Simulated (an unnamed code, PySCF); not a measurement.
C2H6INSe (SMILES CN(C)[Se]I), singlet, at a GFN2-xTB geometry (all electrons, no relativity). Base run: PySCF with CASSCF(4,5)/STO-3G.

Input for PySCF:
```python
from pyscf import gto, scf, mcscf
import numpy

mol = gto.M(
    atom='''
Se    0.707468   -0.897954    0.016632
I     0.131769    1.516297    0.343737
N    -0.910550   -1.504996   -0.559761
C    -1.650137   -2.364157    0.339683
C    -1.008822   -1.901262   -1.948091
H    -2.708942   -2.310398    0.078349
H    -1.333149   -3.412367    0.284457
H    -1.527234   -2.006592    1.361507
H    -0.657778   -2.924890   -2.124805
H    -2.055309   -1.838612   -2.253366
H    -0.427683   -1.212946   -2.560938
''',
    basis='sto-3g',
    charge=0,
    spin=0,
    verbose=4,
)

mf = scf.RHF(mol)
mf.kernel()
mc = mcscf.CASSCF(mf, 5, 4)
mc.fix_spin_(ss=0.0)
mc.kernel()
occ = numpy.linalg.eigvalsh(mc.fcisolver.make_rdm1(mc.ci, mc.ncas, mc.nelecas))[::-1]
ss = mc.fcisolver.spin_square(mc.ci, mc.ncas, mc.nelecas)[0]
print('natural occupations', occ.round(4), ' <S^2>', round(ss, 4))
```

Programs used: unnamed code, PySCF; a row that names a program was run with it.

Each row names what was changed in the base input (with any setting that the change needs).

```json
[
 {"change": "base", "ΔE vs base (mEh)": "0.000", "natural occupations": "1.97 1.96 0.04 0.03 0.00", "<S^2> of the state": "0.00", "outcome": "converged"},
 {"change": "active space = 8 electrons, 7 orbitals", "ΔE vs base (mEh)": "-", "natural occupations": "-", "<S^2> of the state": "-", "outcome": "not converged"},
 {"change": "conv_tol = 1e-5", "ΔE vs base (mEh)": "(withheld)", "natural occupations": "(withheld)", "<S^2> of the state": "0.00", "outcome": "converged"},
 {"change": "solver = newton", "ΔE vs base (mEh)": "-5.509", "natural occupations": "1.98 1.97 0.03 0.02 0.00", "<S^2> of the state": "0.00", "outcome": "converged"},
 {"change": "state_average = 2 states", "ΔE vs base (mEh)": "13.742", "natural occupations": "-", "<S^2> of the state": "-", "outcome": "converged"},
 {"change": "active space = 8 electrons, 9 orbitals", "ΔE vs base (mEh)": "(withheld)", "natural occupations": "(withheld)", "<S^2> of the state": "0.00", "outcome": "converged"},
 {"change": "fix_spin_ = off", "ΔE vs base (mEh)": "0.000", "natural occupations": "1.97 1.96 0.04 0.03 0.00", "<S^2> of the state": "0.00", "outcome": "converged"},
 {"change": "code = unnamed", "ΔE vs base (mEh)": "-5.488", "natural occupations": "-", "<S^2> of the state": "-", "outcome": "converged"},
 {"change": "correction = SC-NEVPT2", "ΔE vs base (mEh)": "-149.1", "natural occupations": "1.97 1.96 0.04 0.03 0.00", "<S^2> of the state": "0.00", "outcome": "converged"},
 {"change": "orbitals = fixed (CASCI); correction = SC-NEVPT2", "ΔE vs base (mEh)": "(withheld)", "natural occupations": "(withheld)", "<S^2> of the state": "0.00", "outcome": "converged"},
 {"change": "code = unnamed; correction = SC-NEVPT2, all electrons", "ΔE vs base (mEh)": "-149.1", "natural occupations": "-", "<S^2> of the state": "-", "outcome": "converged"}
]
```

**Question.** Fill in the missing entries.

**Answer.** 
- conv_tol = 1e-5, ΔE vs base (mEh): 15.716
- conv_tol = 1e-5, natural occupations: 2.00 1.96 0.05 0.00 0.00
- active space = 8 electrons, 9 orbitals, ΔE vs base (mEh): -44.866
- active space = 8 electrons, 9 orbitals, natural occupations: 1.98 1.98 1.96 1.96 0.04 0.04 0.02 0.02 0.00
- orbitals = fixed (CASCI); correction = SC-NEVPT2, ΔE vs base (mEh): -141.7
- orbitals = fixed (CASCI); correction = SC-NEVPT2, natural occupations: 1.99 1.99 0.01 0.00 0.00

Active orbitals are taken around the Fermi level unless the row says otherwise; CASSCF can end in different local minima, and two programs can end on different orbitals. State-averaged rows give the lowest state.

The unnamed code warned in this series: other orbitals give a lower active-space energy.
